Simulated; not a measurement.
Values are calculated unless marked as measured or tabulated.
Numerical settings for the bohrium ion Bh+, [Rn] 5f14 6d4 7s2. Level of theory: scalar-relativistic Kohn-Sham, r2SCAN, spin-polarised, spherical densities, finite nucleus; open shells are filled with parallel spins first (spin-orbit coupling, left out, can overturn this in heavy ions); meta-GGA in the generalised Kohn-Sham scheme; Fermi nuclear charge, rms radius 5.97 fm (estimated from 0.836 A^(1/3) + 0.57 fm) (a radial shooting solver on a logarithmic mesh with Libxc functionals). The defaults (mesh step 0.008 in ln r, mesh end at 40 bohr or more with all orbitals vanishing there, Anderson mixing 0.5 over 9 steps, residual threshold near 1e-9 with the energy settled to 1e-9 hartree or 1e-11 of itself, here a cap of 72 iterations) give E = -41484.807 hartree and 7s at -13.776 eV in 13 iterations. Run on one thread of a shared host, so times are rough (Arm Neoverse N1): 0.46 s of CPU time, 0.46 s wall, 13 iterations on 2398 mesh points. Changes against that run (0 stands for a change within the tolerance of the run):

\begin{tabular}{lrrrrr}
setting & iterations & converged & E (mhartree) & e(7s) (meV) & CPU (s) \\ \hline
mesh step in ln r 0.005 & 13 & yes & 0 & 0 & 0.72 \\
mesh step in ln r 0.02 & 13 & yes & -0.00349 & 0 & 0.21 \\
mesh step in ln r 0.08 & 2 & no & diverged & - & 0.04 \\
mesh end (bohr) 1 & 10 & level above zero & +4.79e+05 & +1.63e+06 & 0.31 \\
mesh end (bohr) 5 & 13 & yes & +75 & +1.63e+03 & 0.43 \\
residual threshold 1e-05 & 11 & yes & -0.00157 & -0.103 & 0.41 \\
residual threshold 0.1 & 11 & yes & -0.00157 & -0.103 & 0.41 \\
mixing 0.05 & 16 & yes & 0 & +0.118 & 0.57 \\
linear mixing, mixing 0.5 & 22 & yes & +0.00322 & +0.0123 & 0.69 \\
linear mixing, mixing 0.2 & 63 & yes & +0.00349 & +0.00368 & 1.8 \\
mixing history 3 & 13 & yes & -0.00488 & +0.0266 & 0.46 \\
iteration cap 3 & 3 & no & +8.96 & -928 & 0.14 \\
\end{tabular}

Settled on a wrong energy, with an occupied level pushed above zero by the early mesh end: mesh end (bohr) 1 (+479 hartree). Apart from these: settings that end as converged yet miss the energy by more than 1 mhartree: mesh end (bohr) 5 (+0.075 hartree). A mesh that ends early acts as a hard wall.
